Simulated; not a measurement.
`[OH][Ga]([F])[SH]` + `C[N](C)[SbH2]` → `C[N](C)[Ga]([OH])[F]` + `[SH][SbH2]`  (redistribution)

Program: an electronic-structure code. Geometries: PBE0-D4/def2-TZVP. ΔE: electronic, gas phase. CBS: MP2 limit from def2 TZ/QZ plus the TZ coupled-cluster correction, frozen cores. DFT in def2-TZVPP. def2 core potentials past Kr. For Ga, Sb outer-core shells are correlated without core-valence functions, which leaves a few kJ/mol of doubt a bond. Scalar relativity is left out up to krypton. Each species was taken in one conformer, which may not be the lowest.

(1) Is it downhill or uphill in electronic energy at CCSD(T)/CBS, and by how much? (Estimate.)

(2) What do these levels give: PBE-D4, PBE0-D4, SCS-MP2/def2-TZVPP, CCSD/def2-TZVPP, CCSD(T)/def2-TZVPP, SCS-MP2/def2-QZVPP? (An estimate is asked.)

Largest T1 diagnostic among the species: 0.014.

Answers

(1) Computed: Downhill: ΔE = -26.1 kJ/mol.

(2) The program gave: PBE-D4 -24.5, PBE0-D4 -27.5, SCS-MP2/def2-TZVPP -25.1, CCSD/def2-TZVPP -26.7, CCSD(T)/def2-TZVPP -24.1, SCS-MP2/def2-QZVPP -26.3 kJ/mol.

In def2-TZVPP, CCSD(T) changes the Hartree–Fock value by +9.4 kJ/mol (the triples alone add +2.6 kJ/mol) and MP2 changes it by +9.8 kJ/mol.

Wall-clock times of runs on species here: PBE0-D4/def2-TZVP vibrational analysis (2 runs), 34 s to 2.8 min each. They ran on 2 to 4 threads of Arm Neoverse V1 or Arm Neoverse V2. Shared hosts; development build.
